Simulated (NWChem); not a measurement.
|  | SMILES | formula | geometry optimised at |
|---|---|---|---|
| A | [CH]=C(F)C(F)(F)F | C3HF4, doublet | PBE0/def2-SVP, spin-unrestricted |
| B | CC[N]C | C3H8N, doublet | PBE-D3(BJ)/def2-SVP, spin-unrestricted |
| C | F[C](F)C | C2H3F2, doublet | PBE0/def2-SVP, spin-unrestricted |
| D | O[CH]C | C2H5O, doublet | B3LYP/6-31G* (spherical d), spin-unrestricted |

Q: Rank by solvation free energy in water, lowest first, as NWChem gives it at B3LYP/STO-3G with SMD on gas-phase geometries. Flexible species stand in one conformer each, which need not be the lowest.

A: B (-5.7 kcal/mol), D (-1.1 kcal/mol), C (3.0 kcal/mol), A (4.8 kcal/mol)
